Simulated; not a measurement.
Np III, 91 electrons, occupied as [Rn] 5f5 (the NIST ground configuration).

Calculated with a radial shooting solver on a logarithmic mesh with Libxc functionals: Dirac Kohn-Sham, RPBE, spin-unpolarised, spherical densities, point nucleus; open shells fill j = l - 1/2 first.

Energy parts (eV):
total: -785854.96
kinetic: 970493.91
electron-nucleus: -2034741.63
Hartree: 291702.32
exchange-correlation: -13309.56

Orbitals (lengths in bohr, moments of r in powers of bohr; r(max) is where P^2 peaks):
| orbital | occ. | eigenvalue (eV) | <r^2> | <r^4> | <1/r> | r(max) |
|---|---|---|---|---|---|---|
| 1s1/2 | 2 | -118951.1 | 0.0002533 | 1.843e-07 | 125.6 | 0.007950 |
| 2s1/2 | 2 | -22312.86 | 0.003728 | 0.00002489 | 31.79 | 0.04771 |
| 2p1/2 | 2 | -21514.91 | 0.002565 | 0.00001422 | 31.65 | 0.03397 |
| 2p3/2 | 4 | -17472.93 | 0.003729 | 0.00002735 | 23.07 | 0.04304 |
| 3s1/2 | 2 | -5658.694 | 0.02413 | 0.0008851 | 11.54 | 0.1347 |
| 3p1/2 | 2 | -5297.732 | 0.02167 | 0.0007504 | 11.43 | 0.1247 |
| 3p3/2 | 4 | -4363.645 | 0.02778 | 0.001208 | 9.158 | 0.1427 |
| 3d3/2 | 4 | -3797.988 | 0.02082 | 0.0007628 | 9.062 | 0.1097 |
| 3d5/2 | 6 | -3609.747 | 0.02244 | 0.0008737 | 8.610 | 0.1144 |
| 4s1/2 | 2 | -1458.033 | 0.1117 | 0.01787 | 4.945 | 0.2998 |
| 4p1/2 | 2 | -1295.179 | 0.1113 | 0.01818 | 4.828 | 0.2958 |
| 4p3/2 | 4 | -1050.353 | 0.1386 | 0.02800 | 4.049 | 0.3305 |
| 4d3/2 | 4 | -792.7819 | 0.1377 | 0.02922 | 3.870 | 0.3181 |
| 4d5/2 | 6 | -747.9355 | 0.1463 | 0.03290 | 3.712 | 0.3281 |
| 4f5/2 | 6 | -409.2876 | 0.1392 | 0.03451 | 3.448 | 0.2785 |
| 4f7/2 | 8 | -397.4927 | 0.1434 | 0.03655 | 3.389 | 0.2828 |
| 5s1/2 | 2 | -332.3855 | 0.4779 | 0.3202 | 2.198 | 0.6217 |
| 5p1/2 | 2 | -268.8217 | 0.5188 | 0.3843 | 2.084 | 0.6393 |
| 5p3/2 | 4 | -210.3037 | 0.6469 | 0.5987 | 1.794 | 0.7113 |
| 5d3/2 | 4 | -117.7149 | 0.8199 | 1.019 | 1.570 | 0.7673 |
| 5d5/2 | 6 | -109.0549 | 0.8758 | 1.166 | 1.509 | 0.7908 |
| 5f5/2 | 5 | -14.3421 | 2.635 | 16.36 | 0.9374 | 1.025 |
| 5f7/2 | 0 | -13.4552 | 2.845 | 19.45 | 0.9076 | 1.047 |
| 6s1/2 | 2 | -59.6949 | 2.364 | 8.041 | 0.9157 | 1.329 |
| 6p1/2 | 2 | -41.6133 | 2.988 | 13.28 | 0.8068 | 1.454 |
| 6p3/2 | 4 | -32.4372 | 3.944 | 23.33 | 0.6867 | 1.655 |
| 6d3/2 | 0 | -13.3496 | 8.984 | 132.9 | 0.4529 | 2.262 |
| 6d5/2 | 0 | -12.7325 | 9.763 | 155.9 | 0.4323 | 2.363 |
| 7s1/2 | 0 | -14.3687 | 14.33 | 290.9 | 0.3498 | 3.281 |
| 7p1/2 | 0 | -10.7184 | 19.71 | 551.7 | 0.2959 | 3.858 |
| 7p3/2 | 0 | -9.4670 | 24.00 | 812.7 | 0.2682 | 4.267 |

The highest occupied level is 5f5/2 at -14.342 eV. The configuration is held as typed, so some empty levels lie below it. For comparison, the ionisation energy in NIST's Atomic Spectra Database is 19.7 eV (semi-empirical). In exact Kohn-Sham theory the highest level is minus the ionisation energy, but local and semilocal functionals leave it too shallow, through self-interaction and a potential that decays too fast; potentials with the right tail come closer.

Beside tabulated values, note that spin-unpolarised runs miss the spin-polarisation part of the exchange energy of open shells.

The calculation behind this took 0.28 s of wall time on one thread (processor not recorded).
